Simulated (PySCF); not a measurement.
Job file and geometry (Å, from GFN2-xTB) of an NMR shielding run on `B1[C@@H](C=C)OBSC1`, C$_{4}$H$_{8}$B$_{2}$OS, PySCF, GIAO PBE0/pcSseg-1 NMR shielding, non-relativistic, gas phase; density fitting, a coarse starting grid and PySCF grid level 2 are the driver's defaults:

```
$ OMP_NUM_THREADS=1 python probes_run.py task.json out

{"job": {"kind": "nmr", "xc": "PBE0", "basis": "pcSseg-1"}, "charge": 0, "multiplicity": 1}
C      0.975426    -1.855473    -0.472560
C      1.073796    -1.085557     0.596692
C      0.872519     0.418090     0.598425
B     -0.587489     0.510809     1.198416
C     -1.843674     0.644089     0.285402
S     -1.581315     1.056308    -1.497725
B      0.204458     1.238131    -1.627178
O      1.096990     0.976270    -0.688075
H      0.757273    -1.450170    -1.446986
H      1.135211    -2.918543    -0.418876
H      1.299083    -1.499960     1.568938
H      1.647996     0.852658     1.242985
H     -0.731866     0.385192     2.352211
H     -2.543137     1.396231     0.656482
H     -2.398230    -0.299075     0.287351
H      0.615361     1.639943    -2.646912
```

**Question.** What does the program print?

**Answer.** 
```
coarse grid: 14192 points
cycle   1  E = -679.7240894059  dE =  1.074e+00  |g| = 5.877e-01  |ddm| = 3.639e+00
cycle   2  E = -679.6443333674  dE =  7.976e-02  |g| = 8.906e-01  |ddm| = 1.179e+00
cycle   3  E = -679.7922256570  dE = -1.479e-01  |g| = 1.147e-01  |ddm| = 7.847e-01
cycle   4  E = -679.7948696992  dE = -2.644e-03  |g| = 3.365e-02  |ddm| = 1.269e-01
cycle   5  E = -679.7951239570  dE = -2.543e-04  |g| = 9.566e-03  |ddm| = 3.918e-02
cycle   6  E = -679.7951463512  dE = -2.239e-05  |g| = 3.526e-03  |ddm| = 1.328e-02
cycle   7  E = -679.7951493009  dE = -2.950e-06  |g| = 1.121e-03  |ddm| = 3.783e-03
final grid: 133184 points
cycle   8  E = -679.8531028998  dE = -3.995e-05  |g| = 1.216e-02  |ddm| = 3.308e-02
cycle   9  E = -679.8530747291  dE =  2.817e-05  |g| = 1.715e-02  |ddm| = 2.169e-02
cycle  10  E = -679.8531341613  dE = -5.943e-05  |g| = 1.844e-03  |ddm| = 1.295e-02
cycle  11  E = -679.8531349530  dE = -7.917e-07  |g| = 2.636e-04  |ddm| = 1.798e-03
cycle  12  E = -679.8531349697  dE = -1.671e-08  |g| = 7.452e-05  |ddm| = 3.483e-04
cycle  13  E = -679.8531349708  dE = -1.161e-09  |g| = 3.527e-05  |ddm| = 1.070e-04
cycle  14  E = -679.8531349712  dE = -3.211e-10  |g| = 7.382e-06  |ddm| = 3.653e-05
converged SCF energy = -679.8531349712

GIAO shielding tensors (ppm)
atom      isotropic    diamagn.    paramagn.     s11        s22        s33       span
  0 C       58.603     254.751    -196.149    -64.682     61.704    178.786    243.468
  1 C       54.287     259.616    -205.329    -57.522     65.946    154.437    211.959
  2 C      105.970     245.462    -139.492     83.229    107.869    126.813     43.583
  3 B       27.781     192.647    -164.867    -42.160     -0.846    126.348    168.507
  4 C      164.990     254.512     -89.522    145.744    168.979    180.247     34.503
  5 S      556.888    1058.149    -501.261    329.331    611.847    729.486    400.155
  6 B       61.326     195.204    -133.877     16.746     62.215    105.018     88.272
  7 O      166.586     393.693    -227.107    -22.156    136.722    385.193    407.348
  8 H       25.630      32.241      -6.611     22.007     24.778     30.104      8.098
  9 H       25.791      28.855      -3.064     22.927     25.254     29.192      6.265
 10 H       25.713      31.317      -5.605     23.960     26.127     27.052      3.093
 11 H       26.147      29.483      -3.337     21.220     26.194     31.026      9.806
 12 H       24.541      30.502      -5.961     20.148     26.126     27.348      7.201
 13 H       28.930      29.686      -0.756     22.389     27.597     36.805     14.416
 14 H       29.068      31.007      -1.939     23.865     27.076     36.262     12.397
 15 H       26.049      29.097      -3.048     23.623     24.978     29.546      5.923
```

Size and cost of the density-fitted run: 183 basis functions, 39 s wall time on 1 thread of an Arm Neoverse V1, shared host; peak memory 0.83 GiB.
